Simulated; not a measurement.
Results of a calculation; reference values are marked as such.
The fermium ion Fm2+ inside a hard spherical wall (all orbitals vanish at R), configuration held at [Rn] 5f12 and not refilled when levels cross. Level of theory: scalar-relativistic Kohn-Sham, LDA (Slater exchange, VWN5 correlation), spin-polarised, spherical densities, finite nucleus; open shells are filled with parallel spins first (spin-orbit coupling, left out, can overturn this in heavy ions); Fermi nuclear charge, rms radius 5.89 fm (estimated from 0.836 A^(1/3) + 0.57 fm) (a radial shooting solver on a logarithmic mesh with Libxc functionals). Eigenvalues in eV for spin up, with the zero of energy where the potential of the charges vanishes at infinity; a dash marks a level that is unbound or too diffuse for the functional's potential to be trusted. A positive occupied level is held by the wall or, in an anion where self-interaction has pushed it up, behind a barrier. The pressure on the wall is -dE/dV.

R (bohr) = free: E (hartree) -34675.4629; kinetic (hartree) 42349.940; e(5d) -151.88; e(6s) -75.463; e(6p) -40.311; e(5f) -20.478; e(7s, empty) -15.912; e(6d, empty) -13.378; pressure (GPa) 0
R (bohr) = 15: E (hartree) -34675.4629; kinetic (hartree) 42349.940; e(5d) -151.88; e(6s) -75.463; e(6p) -40.311; e(5f) -20.478; e(7s, empty) -15.912; e(6d, empty) -13.378; pressure (GPa) < 0.0001
R (bohr) = 12: E (hartree) -34675.4629; kinetic (hartree) 42349.940; e(5d) -151.88; e(6s) -75.463; e(6p) -40.311; e(5f) -20.478; e(7s, empty) -15.912; e(6d, empty) -13.378; pressure (GPa) < 0.0001
R (bohr) = 7: E (hartree) -34675.4628; kinetic (hartree) 42349.941; e(5d) -151.88; e(6s) -75.459; e(6p) -40.307; e(5f) -20.473; e(7s, empty) -15.827; e(6d, empty) -13.335; pressure (GPa) 0.00573
R (bohr) = 6: E (hartree) -34675.4624; kinetic (hartree) 42349.946; e(5d) -151.85; e(6s) -75.437; e(6p) -40.288; e(5f) -20.449; e(7s, empty) -15.530; e(6d, empty) -13.194; pressure (GPa) 0.0730
R (bohr) = 5: E (hartree) -34675.4579; kinetic (hartree) 42349.989; e(5d) -151.68; e(6s) -75.298; e(6p) -40.166; e(5f) -20.294; e(7s, empty) -14.307; e(6d, empty) -12.624; pressure (GPa) 1.10
R (bohr) = 4: E (hartree) -34675.4071; kinetic (hartree) 42350.420; e(5d) -150.61; e(6s) -74.425; e(6p) -39.346; e(5f) -19.305; e(7s, empty) -9.278; e(6d, empty) -10.258; pressure (GPa) 20.2
R (bohr) = 3.5: E (hartree) -34675.2677; kinetic (hartree) 42351.452; e(5d) -148.71; e(6s) -72.909; e(6p) -37.793; e(5f) -17.554; e(7s, empty) -2.105; e(6d, empty) -6.840; pressure (GPa) 94.2
R (bohr) = 3: E (hartree) -34674.7601; kinetic (hartree) 42354.720; e(5d) -144.09; e(6s) -69.250; e(6p) -33.668; e(5f) -13.267; e(7s, empty) 13.915; e(6d, empty) 0.860; pressure (GPa) 474
R (bohr) = 2.5: E (hartree) -34672.8220; kinetic (hartree) 42365.408; e(5d) -133.01; e(6s) -60.091; e(6p) -22.230; e(5f) -2.751; e(7s, empty) 52.276; e(6d, empty) 19.610; pressure (GPa) 2670
R (bohr) = 2: E (hartree) -34664.7160; kinetic (hartree) 42403.484; e(5d) -106.43; e(6s) -33.702; e(6p) 12.918; e(5f) 24.109; e(7s, empty) 153.48; e(6d, empty) 71.331; pressure (GPa) 18400

Time and hardware: 11 timed runs behind this took 0.36 to 0.48 s of wall time each (median 0.45 s), on one thread (processor not recorded).
